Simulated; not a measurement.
All-electron atom: At I in [Hg] 6p3 7p2 (not the ground configuration). Method: scalar-relativistic Kohn-Sham, PBEsol, spin-polarised, spherical densities, point nucleus; open shells are filled with parallel spins first (spin-orbit coupling, left out, can overturn this in heavy ions); computed with a radial shooting solver on a logarithmic mesh with Libxc functionals. Some entries of the table are withheld. Estimate them.

orbital,occ.,eigenvalue (eV),<1/r> (bohr^-1)
1s up,1,-95922.62,107.4
1s down,1,-95922.55,107.4
2s up,1,-17398.05,25.24
2s down,1,-17398.02,25.24
2p up,3,-14795.05,21.86
2p down,3,-14795.00,21.86
3s up,1,-4252.228,9.343
3s down,1,-4252.185,9.343
3p up,3,-3514.069,8.371
3p down,3,-3514.021,8.371
3d up,5,-2796.718,7.833
3d down,5,-2796.674,7.833
4s up,1,-1008.722,4.042
4s down,1,-1008.652,4.043
4p up,3,-767.0579,3.612
4p down,3,-766.9827,3.612
4d up,5,-498.4249,3.255
4d down,5,-498.3408,3.255
4f up,7,-204.4657,2.883
4f down,7,-204.3724,2.883
5s up,1,-196.4641,1.744
5s down,1,-196.2693,1.744
5p up,3,-126.7074,1.499
5p down,3,-126.5059,1.500
5d up,5,-49.5616,1.169
5d down,5,-49.0954,1.178
6s up,1,-29.1025,0.6791
6s down,1,-26.9758,0.6904
6p up,3,(1),0.5352
6p down,0,(2),0.5329
7s up,0,-4.3001,0.2468
6d up,0,-2.7859,0.2912
7p up,2,-2.1710,0.1834

Answer. 
(1) 6p up eigenvalue (eV): -15.1397
(2) 6p down eigenvalue (eV): -12.7083

Cost: the run behind this took 0.38 s (wall time) on one thread (processor not recorded).
